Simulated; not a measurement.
Reactions of CH5NOSSi, SMILES `O=C(S)N[SiH3]`.

Computed with an electronic-structure code on PBE0-D4/def2-TZVP structures; ΔE is electronic, products minus reactants. CCSD(T)/CBS adds triple-zeta CCSD(T) − MP2 to the extrapolated MP2 energy (def2 sets, frozen cores). This one scheme is used for every species. Elements past krypton have def2 core potentials. For Ge, Sb outer-core shells are correlated without core-valence functions, which leaves a few kJ/mol of doubt a bond. Scalar relativity is left out up to krypton. One conformer a species, not always the lowest.

Task: Order these by ΔE at CCSD(T)/CBS, lowest first. (Estimate.)
A. `O=C(S)N[SiH3]` → `O[SiH]1NCS1`
B. `O=C(S)N[SiH3]` → `NC(=O)S` + `[SiH2]`
C. `O=C(S)N[SiH3]` + `C[C](=S)[GeH3]` → `CC([SiH3])=S` + `O=C(S)[NH][GeH3]`
D. `O=C(S)N[SiH3]` + `N=CCl` → `[SiH3]/N=C/Cl` + `NC(=O)S`
E. `O=C(S)N[SiH3]` + `O[SiH](F)[SiH3]` → `F[SiH]([SiH3])O[SiH3]` + `NC(=O)S`
F. `O=C(S)N[SiH3]` + stibine → `O=[C](S)[SbH2]` + `N[SiH3]`
G. `O=C(S)N[SiH3]` + `[NH2][GeH3]` → `O=C(S)[NH][GeH3]` + `N[SiH3]`

Result: A (-170.6 kJ/mol), E (-48.1 kJ/mol), G (-18.3 kJ/mol), D (+9.7 kJ/mol), C (+21.4 kJ/mol), F (+32.9 kJ/mol), B (+290.7 kJ/mol).

Largest T1 diagnostic: 0.017, for `O=[C](S)[SbH2]`.

Wall times of runs on species here (3 to 12 atoms): PBE0-D4/def2-TZVP relaxation (15 runs), 1.3 s to 7.6 min each; PBE0-D4/def2-TZVP vibrational analysis (12 runs), 0.9 s to 5 min each. They ran on 2 to 4 threads of various Arm Neoverse and Intel Xeon processors (where recorded). Some hosts were shared with other jobs. The program was a development build.
